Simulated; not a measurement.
Species: the dubnium ion Db3+. Configuration: [Rn] 5f14 6f2 (not the ground configuration).

Calculated with a radial shooting solver on a logarithmic mesh with Libxc functionals: Dirac Kohn-Sham, PBEsol, spin-unpolarised, spherical densities, point nucleus; open shells fill j = l - 1/2 first.

Energy parts (eV):
| part | energy |
|---|---|
| total | -1082485.41 |
| kinetic | 1466187.35 |
| electron-nucleus | -2922349.94 |
| Hartree | 390221.38 |
| exchange-correlation | -16544.20 |

Orbitals (lengths in bohr, moments of r in powers of bohr; r(max) is where P^2 peaks):
orbital,occ.,eigenvalue (eV),r(max)
1s1/2,2,-161802.6,0.006167
2s1/2,2,-31909.71,0.03896
2p1/2,2,-30864.30,0.02652
2p3/2,4,-23274.68,0.03735
3s1/2,2,-8407.711,0.1112
3p1/2,2,-7939.615,0.1021
3p3/2,4,-6131.036,0.1233
3d3/2,4,-5443.920,0.09370
3d5/2,6,-5112.181,0.09904
4s1/2,2,-2331.700,0.2465
4p1/2,2,-2114.440,0.2416
4p3/2,4,-1612.728,0.2810
4d3/2,4,-1285.447,0.2672
4d5/2,6,-1199.597,0.2778
4f5/2,6,-768.3946,0.2295
4f7/2,8,-743.8764,0.2340
5s1/2,2,-587.4533,0.4964
5p1/2,2,-495.6107,0.5047
5p3/2,4,-359.7165,0.5815
5d3/2,4,-229.3097,0.6090
5d5/2,6,-209.5999,0.6321
5f5/2,6,-62.2862,0.7160
5f7/2,8,-58.9157,0.7311
6s1/2,2,-121.1494,1.021
6p1/2,2,-91.8924,1.092
6p3/2,4,-68.0341,1.296
6f5/2,2,-13.2592,3.420
6f7/2,0,-13.1524,3.465

The highest occupied level is 6f5/2 at -13.259 eV. Summed over all electrons, <r^2> = 72.90 bohr^2, which gives a Langevin (diamagnetic) susceptibility term of -57.7 x 10^-6 cm^3/mol. The density falls to 0.001 e/bohr^3 at r = 5.06 bohr.

Time and hardware: the run behind this took 0.32 s (wall time) on one thread (processor not recorded).
